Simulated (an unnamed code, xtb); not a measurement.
## Ranking isomers of C4H6F2OS

7 gas-phase structures of C4H6F2OS, from a drawn sample of its isomers (lower ones may exist). Each was relaxed with GFN2-xTB; where two conformers were screened, the lower at r2SCAN-D4/def2-SVP is listed:

A. `C=C(OC(F)F)SC`, a singlet
B. `O=S1C[C@@H](F)[C@H](F)C1`, a singlet
C. `O=S1[C@@H](F)CC[C@@H]1F`, a singlet
D. `CC(=O)[C@H](S)C(F)F`, a singlet
E. `FCCC(=S)OCF`, a singlet
F. `FC(F)C1(S)COC1`, a singlet
G. `O=CCCSC(F)F`, a singlet

Q: Estimate their order in r2SCAN-D4/def2-SVP energy at these geometries, lowest first.

A: Calculated order at r2SCAN-D4/def2-SVP: D (0.0), G (11.3), E (13.8), A (18.0), F (28.0), B (38.2), C (42.3) kcal/mol.

Energies above the lowest of each column, in kcal/mol; the last columns are at PBE0-D3(BJ)/def2-SVP geometries and were run for some of them only (a dash: not run or not comparable):

```tsv
structure	GFN2-xTB	HF/STO-3G	r2SCAN-D4/def2-SVP	PBE0-D3(BJ)/def2-SVP	CCSD(T)/def2-SVP + ΔMP2/def2-TZVPP
D	1.0	1.6	0.0	0.0	0.0
G	12.8	0.0	11.3	11.1	10.5
E	0.5	11.6	13.8	13.8	–
A	9.2	6.4	18.0	18.0	–
F	11.6	0.1	28.0	–	–
B	0.0	85.9	38.2	–	–
C	3.2	86.2	42.3	–	–
```

CCSD(T)/def2-SVP + ΔMP2/def2-TZVPP puts D lowest of those it was run on; GFN2-xTB picks B, HF/STO-3G picks G. Some further structures that were screened fall inside this span and aren't listed. Flexible structures stand in one conformer each, not always the lowest. Frequencies (GFN2-xTB) were run for D, G alone. ΔMP2 is the change of the MP2 energy from the smaller to the larger basis.

Over these structures GFN2-xTB departs from r2SCAN-D4/def2-SVP by 12.9 kcal/mol on average once a common shift is removed. The r2SCAN-D4/def2-SVP energy: about 1.9 s on a shared host (unnamed code, xtb 6.7.1).

Hardware for the timed runs behind this: 4 threads of Arm Neoverse V2. The machines were shared, and the unnamed code was a development build.
